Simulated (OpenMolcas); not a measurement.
## Ti3+: moving the ligands

Ti3+ with 6 ligands (cyanide (C-bound)) in octahedral coordination (Oh) at 2.05 Å. A charge of +0.5 e stands 2.6 Å behind each ligand. Ligand basis ANO-RCC-VDZP.
```
Ti    0.0000    0.0000    0.0000
C     2.0500    0.0000    0.0000
N     3.2100    0.0000    0.0000
C     0.0000    2.0500    0.0000
N     0.0000    3.2100    0.0000
C    -2.0500    0.0000    0.0000
N    -3.2100    0.0000    0.0000
C     0.0000   -2.0500    0.0000
N     0.0000   -3.2100    0.0000
C     0.0000    0.0000    2.0500
N     0.0000    0.0000    3.2100
C     0.0000    0.0000   -2.0500
N     0.0000    0.0000   -3.2100
```

```
Program             : OpenMolcas
Method              : CASSCF
Basis               : ANO-RCC-VDZP [5s4p2d1f]
Scalar Hamiltonian  : DKH2, point nucleus
Active space        : 1 electron in 5 orbitals (3d)
State averaging     : 2S+1 = 2 even, 5 roots
Spin-orbit coupling : state interaction with AMFI integrals over the reference wave functions
```

Runs around this geometry, states (labels of O, the rotations of Oh). Energies in cm-1 above the lowest state or level, χT in cm3 K/mol; under a threefold ground state the first gap can be a small split of the lowest multiplet, not the spin-orbit step; 10Dq is the gap between the two states.

```csv
R (Å),Ground state,First state of that spin,10Dq,First gap with spin-orbit (degeneracies),χT at 300 K
1.99,2T2,2E 37939,37939,"157.2 (4, 2)",0.481
2.05,2T2,2E 32427,32427,"166.6 (4, 2)",0.479
2.14,2T2,2E 25740,25740,"178.3 (4, 2)",0.475
```

Taking |10Dq| as R^-n, n = -ln(25740 / 37939) / ln(2.14 / 1.99) = 5.3 between the shortest and longest distance. The point-charge formula for a cubic d site gives n = 5.

An orbital triplet at a regular site is open to Jahn-Teller coupling, which can distort the site and quench the lowest spin-orbit gaps and is left out. Ligand-to-metal charge-transfer states are missing. No π* orbital is active, which lowers the field, and the bond length is a model value, so 10Dq can be off either way by tens of per cent, and charge-transfer states below the high d-d states are missing. The least metal-like active orbital is 80 % on the metal (Löwdin) and no ligand orbital is active, so the numbers are rough (holds for R = 1.99). The least metal-like active orbital is 82 % on the metal (Löwdin) and no ligand orbital is active, so the numbers are rough (holds for R = 2.05). The least metal-like active orbital is 84 % on the metal (Löwdin) and no ligand orbital is active, so the numbers are rough (holds for R = 2.14). No measured value stands beside these numbers; the geometry is a model, was not optimised and need not be the one that this ion takes.

Time and hardware: 3 timed runs behind this (inputs of 13 atoms) needed 17 to 26 s of wall time each, on one thread of Arm Neoverse V1 or Arm Neoverse V2. Launch command: `OMP_NUM_THREADS=1 MOLCAS_MEM=2457 MOLCAS_PROJECT=a pymolcas a.inp > a.log`. The hosts were shared with other jobs, which can slow a run.
